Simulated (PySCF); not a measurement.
## A survey of 29Si NMR shifts

Calculated, not measured (PySCF 2.14): coordinates at the GFN2-xTB level, shieldings: GIAO PBE0/pcSseg-1. Rapidly exchanging positions averaged, one conformer, gas phase, no relativistic terms.

Shieldings were converted by a linear fit to measured shifts: 29Si: δ = 279.94 − 0.822σ (rms 8.9 ppm, 72 shifts, 25.8 ppm with the 6 outliers that the fit left out vs TMS, solution or neat liquid). A few per cent of atoms miss by over 2 rms, more outside the fitted compound classes.

(1) Give the 29Si shifts of `CN[SiH]([SiH3])[SiH3]`, `CCCNC[SiH2]C#N`.

(2) Order these by 29Si shift, lowest first.
A. F[SiH2]CCl
B. C=C/C=N/N[SiH](C)C
C. COCCC([SiH3])[SiH3]
D. C=N[SiH2]N1CCCC1

Answers

(1) 
```csv
compound,environment,δ (ppm)
[CH3:1][NH:2][SiH:3]([SiH3:4])[SiH3:5],"Si3: silicon bonded to N, 2 Si, H",-46.2
[CH3:1][NH:2][SiH:3]([SiH3:4])[SiH3:5],"Si4/5: silicon bonded to Si, 3 H (×2)",-103.6
CCCNC[SiH2]C#N,"silicon bonded to 2 C, 2 H",-62.8
```

(2) C (-63.8 ppm, silicon bonded to C, 3 H), D (-38.5 ppm, silicon bonded to 2 N, 2 H), B (-27.5 ppm, silicon bonded to 2 C, N, H), A (-12.3 ppm, silicon bonded to C, F, 2 H).

Cost: 6 timed runs behind this (PBE0/pcSseg-1 NMR shielding; inputs of 8 to 21 atoms) took 9.9 s to 1.7 min of wall time each (median 36 s), on one thread of Arm Neoverse V1 or Intel Xeon at 2.7 GHz (where recorded). Some hosts were shared with other jobs, which can slow a run.
